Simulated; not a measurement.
Consider the ligand exchange at a P–O bond: `P[O][SbH2]` + `CCN[SiH3]` → `CCN([SiH3])P` + `[OH][SbH2]`.

Calculated with an electronic-structure code (gas phase, PBE0-D4/def2-TZVP geometries, no zero-point term in ΔE). CCSD(T)/CBS adds triple-zeta CCSD(T) − MP2 to the extrapolated MP2 energy (def2 sets, frozen cores). Functionals use def2-TZVPP. def2 core potentials past Kr. For Sb outer-core shells are correlated without core-valence functions, which leaves a few kJ/mol of doubt a bond. One conformer a species, not always the lowest.

```tsv
level	ΔE (eV)
ωB97M-V	0.02
CCSD/def2-TZVPP	0.02
```

Q: What does CCSD(T)/CBS give? (Estimate.)

A: the program gave: 0.00 eV. The listed levels differ from it by 0.02, 0.02 eV.

Largest T1 diagnostic among the species: 0.015.

In def2-TZVPP, CCSD(T) changes the Hartree–Fock value by −0.22 eV (the triples alone add −0.03 eV) and MP2 changes it by −0.24 eV. The D4 term adds −0.10 eV with B3LYP and −0.06 eV with PBE0; it sums over pairs of atoms, weighted by their polarisabilities, and B3LYP, whose exchange is more repulsive, gets the larger term.

B3LYP here is the variant with VWN-RPA as its local correlation; programs differ in this.

CCSD(T)/CBS has its own doubt, a few kJ/mol and more with outer-core shells, so smaller differences from it don't rank the levels.

Wall times of runs on species here (5 to 15 atoms): PBE0-D4/def2-TZVPP single point (4 runs), 1.1 to 14 s each on 2 to 4 threads, plus one NVIDIA H100 GPU for one of the runs; PBE0-D4/def2-TZVP vibrational analysis (3 runs), 27 s to 5 min each on 2 to 4 threads. They ran on various AMD EPYC and Arm Neoverse processors. The hosts and some GPUs were shared, so the times are rough. The program was a development build.
